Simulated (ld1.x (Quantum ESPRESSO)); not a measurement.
Transferability test, ultrasoft potential for thorium

thorium, ultrasoft, made with ld1.x (Quantum ESPRESSO) 7.5 (PBEsol, scalar-relativistic). Core [Xe] 4f14 5d10, reference 5f0 6s2 6p6 6d1 7s0 7p0 (charge +3). Waves: 6s (bound): rcut 1.95, rcutus 2.70 bohr; 7s (bound, empty): rcut 1.95, rcutus 2.70 bohr; 6p (bound): rcut 2.50, rcutus 3.20 bohr; 7p (bound, empty): rcut 2.50, rcutus 3.20 bohr; 6d (bound): rcut 2.75, rcutus 3.75 bohr; 6d channel at -1 Ry: rcut 2.75, rcutus 3.75 bohr; 5f (bound, empty): rcut 1.55, rcutus 1.95 bohr; 5f channel at 2.55 Ry: rcut 1.55, rcutus 1.95 bohr. Local part: all-electron potential smoothed inside 3.60 bohr (lloc = -1). Core correction: Bessel-smoothed model core, default radius (core density twice the valence density). Augmentation charge: built from norm-conserving waves at rcut, not smoothed further.

Energies are relative to the spin-unpolarised reference configuration 5f0 6s2 6p6 6d1 7s0 7p0; without spin polarisation the order of configurations can differ from experiment. Not all tests gave a result: test run stopped at test 4 of 7 (negative rho). The frozen-core shift is the all-electron ΔE with the core orbitals held at their reference shape minus the fully relaxed ΔE.

```csv
valence configuration,charge,ΔE all-electron (eV),error AE − PS (meV),frozen-core shift (meV)
5f0 6s2 6p6 6d2 7s2 7p0,0,-37.944,-2660,-3.5
5f0 6s2 6p6 6d2 7s1 7p0,+1,-31.014,-1660,-1.9
5f0 6s2 6p6 6d2 7s0 7p0,+2,-18.811,-15,+0.6
```

Levels in the configuration 5f0 6s2 6p6 6d2 7s1 7p0:

```csv
level,all-electron (eV),pseudo (eV)
6s,-51.987,-52.664
6p,-29.364,-29.989
6d,-8.682,-9.143
7s,-9.504,-8.205
```

These tests converged, but a pseudo level misses the all-electron one widely, so the file describes the atom poorly there or has found another state: 5f0 6s2 6p6 6d2 7s0 7p0: empty 7s by 2.0 eV. A variational frozen-core shift is positive and of second order in the change. This column holds negative values, so the frozen-core run of ld1.x carries numerical noise or an error of first order here, and the column gives no more than the rough size of the effect.

A Bessel basis up to 400 Ry misses an occupied level by 0.57 Ry, so cutoffs and ghosts were not judged.

Run time: the calculation behind this took 2.6 s of wall time on one thread (processor not recorded).
